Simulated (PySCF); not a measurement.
Method: PBE-D3(BJ)/def2-TZVP // B3LYP-D3(BJ)/def2-TZVP (PySCF). Isolated molecules, 0 K electronic values unless said otherwise. One relaxed conformer stands for a flexible species; it need not be the lowest. Excitations are Tamm–Dancoff values on a coarser integration grid. The basis has no diffuse functions, so Rydberg states are missing or too high.

Reference species (SMILES): `NC[SiH2]N` (neutral, multiplicity 1).

```json
{
  "T1 excitation (TDA)": "4.60 eV",
  "HOMO–LUMO gap": "4.68 eV"
}
```

Changed species: `[SiH3]C(N)N`.

Q: Give the shifts of the T1 excitation (TDA) and HOMO–LUMO gap.

A: the T1 excitation (TDA) increases by 0.44 eV, to 5.04 eV; the HOMO–LUMO gap increases by 0.49 eV, to 5.17 eV.
